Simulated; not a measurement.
Exchange energies: the exact (Fock) value of the Kohn-Sham orbitals and density-functional approximations, as 100 (|E| - |E exact|)/|E exact|, negative where the magnitude is too small. Species: Ag [Kr] 4d10 5s1; B3+ [He]; Ga2+ [Ar] 3d10 4s1; Cm+ [Rn] 5f7 7s2; Br23+ [Ne] 3s2. Method: non-relativistic Kohn-Sham, exchange-only LDA, spin-polarised, spherical densities, point nucleus; computed with a radial shooting solver on a logarithmic mesh with Libxc functionals. Every spin shell is full or empty, so the densities are truly spherical. Functionals are evaluated on that one density, not self-consistently.

exact (hartree): Ag -143.705; B3+ -2.86629; Ga2+ -72.8716; Cm+ -462.002; Br23+ -58.8678
LDA: Ag -4.91; B3+ -14.06; Ga2+ -5.68; Cm+ -3.50; Br23+ -7.72
B88: Ag +0.09; B3+ -0.52; Ga2+ +0.31; Cm+ +0.06; Br23+ -0.02
revPBE: Ag -0.22; B3+ -0.24; Ga2+ +0.03; Cm+ -0.25; Br23+ -0.17
PW91: Ag +0.06; B3+ -1.40; Ga2+ +0.25; Cm+ +0.05; Br23+ -0.16
OPTX: Ag +1.22; B3+ -0.34; Ga2+ +0.98; Cm+ +2.11; Br23+ +0.16
WC: Ag -0.82; B3+ -3.71; Ga2+ -0.81; Cm+ -0.57; Br23+ -1.56
AM05: Ag -4.56; B3+ -10.84; Ga2+ -5.16; Cm+ -3.33; Br23+ -6.75
G96: Ag +0.40; B3+ -0.11; Ga2+ +0.54; Cm+ +0.48; Br23+ +0.13
SCAN: Ag +0.22; B3+ +0.20; Ga2+ +0.40; Cm+ +0.01; Br23+ +0.17
Tao-Mo: Ag -0.74; B3+ +0.26; Ga2+ -0.40; Cm+ -0.82; Br23+ -0.36
TASK: Ag -2.25; B3+ +0.19; Ga2+ -2.43; Cm+ -1.71; Br23+ -3.16
MVS: Ag +0.10; B3+ +0.22; Ga2+ +0.16; Cm+ +0.03; Br23+ -0.47

Cost: 5 timed runs behind this took 0.05 to 0.31 s of wall time each (median 0.15 s), on one thread (processor not recorded).
